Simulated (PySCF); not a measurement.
An unknown gives this computed stick spectrum. Computed with TDDFT CAM-B3LYP/def2-SVPD, vertical, gas phase, core orbitals frozen in the response (PySCF). Geometries: GFN2-xTB, one conformer each. Ions are computed without counter-ions or solvent.

| state | E (eV) | f |
| --- | --- | --- |
| S1 | 6.00 | 0.061 |
| S2 | 6.99 | 0.016 |
| S3 | 7.18 | 0.0076 |
| S4 | 7.37 | 0.021 |
| S5 | 7.57 | 0.019 |
| S6 | 7.73 | 0.308 |
| S7 | 7.79 | 0.133 |
| S8 | 7.92 | 0.0029 |

**Question.** Which structure fits? All have the formula [C6H12P]+.
A. `CC1=C[P@@H+]1C(C)C`
B. `C=C[C@@H]1C[PH2+][C@@H]1C`
C. `CCC1=C[P+]1(C)C`
D. `C#CC[P@@H+](C)CC`

**Answer.** B. Its S1, at 6.00 eV, is the lowest among the candidates; the nearest of the others has S1 at 6.31 eV. S1 is HOMO→LUMO (98%). Löwdin shares by element: HOMO carbon 84% or more (atoms not listed hold the other 16%); LUMO phosphorus 40%, carbon 25% or more, hydrogen 12% or more (atoms not listed hold the other 24%). At the same level the other candidates give, for their lowest levels:
- `CCC1=C[P+]1(C)C`: 6.31 eV (f 0.005); 6.95 eV (f 0.005); 6.99 eV (f 0.126); 7.37 eV (f 0.003); 7.82 eV (f 0.225); T1 4.78 eV; HOMO -14.28, LUMO -4.03 eV
- `C#CC[P@@H+](C)CC`: 6.43 eV (f 0.000); 6.77 eV (f 0.017); 6.91 eV (f 0.001); 7.81 eV (f 0.005); 7.83 eV (f 0.004); T1 5.40 eV; HOMO -13.53, LUMO -3.13 eV
- `CC1=C[P@@H+]1C(C)C`: 6.40 eV (f 0.019); 6.48 eV (f 0.005); 6.94 eV (f 0.062); 7.41 eV (f 0.197); 7.52 eV (f 0.041); T1 4.80 eV; HOMO -14.42, LUMO -4.31 eV

Conformer computed: `[CH2:1]=[CH:2][C@@H:3]1[CH2:4][PH2+:5][C@@H:6]1[CH3:7]`: C1–C2–C3–C4 -134°.
Triplets come from the Tamm–Dancoff approximation.

Run times: 4 timed runs behind this (TDDFT CAM-B3LYP/def2-SVPD; inputs of 19 atoms) took 62 to 98 s of wall time each, on one thread of Arm Neoverse N1 or Arm Neoverse V1 (where recorded). Some hosts were shared with other jobs, which can slow a run.
